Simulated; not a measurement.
Reactions of `N[SiH2]O[SiH](N)F`.

Isolated molecules relaxed with PBE0-D4/def2-TZVP; ΔE leaves out vibrations. CBS: MP2 limit from def2 TZ/QZ plus the TZ coupled-cluster correction, frozen cores. This one scheme is used for every species. DFT in def2-TZVPP. B3LYP here is the variant with VWN-RPA as its local correlation; programs differ in this. def2 core potentials past Kr. For Ge, In, Sn, Te outer-core shells are correlated without core-valence functions, which leaves a few kJ/mol of doubt a bond. Scalar relativity is left out up to krypton. Each species was taken in one conformer, which may not be the lowest. Close contacts that the SMILES don't draw, and that count in the energies: In···N 2.39 Å in `N[SiH2][NH][InH2]`.

```tsv
reaction	CCSD(T)/CBS(def2) (kJ/mol)
`N[SiH2]O[SiH](N)F` + `[SnH4]` → `N[SiH2][SnH3]` + `N[SiH](O)F`	105
`N[SiH2]O[SiH](N)F` + CH₄ → `C[SiH2]N` + `N[SiH](O)F`	?
`N[SiH2]O[SiH](N)F` + `B[TeH]` → `B[Te][SiH2]N` + `N[SiH](O)F`	?
`N[SiH2]O[SiH](N)F` + `[CH3][GeH3]` → `N[SiH2][CH2][GeH3]` + `N[SiH](O)F`	121
`N[SiH2]O[SiH](N)F` + NH₃ → `N[SiH2]N` + `N[SiH](O)F`	67
`N[SiH2]O[SiH](N)F` + `[NH2][InH2]` → `N[SiH2][NH][InH2]` + `N[SiH](O)F`	26
```

Question: Fill in the missing values. (Estimate.)

Answer: Computed: `N[SiH2]O[SiH](N)F` + CH₄ → `C[SiH2]N` + `N[SiH](O)F`: +133.9 kJ/mol; `N[SiH2]O[SiH](N)F` + `B[TeH]` → `B[Te][SiH2]N` + `N[SiH](O)F`: +66.7 kJ/mol.

Largest T1 diagnostic: 0.016, for `[NH2][InH2]`.

Wall-clock times of runs on species here (4 to 13 atoms): PBE0-D4/def2-TZVPP single point (14 runs), 0.25 to 5.5 s each on 2 to 4 threads, plus one NVIDIA H100 GPU for one of the runs; PBE0-D4/def2-TZVP vibrational analysis (12 runs), 1.7 s to 4.5 min each on 2 to 4 threads. They ran on various AMD EPYC and Arm Neoverse processors (where recorded). Some hosts and some GPUs were shared with other jobs. The program was a development build.
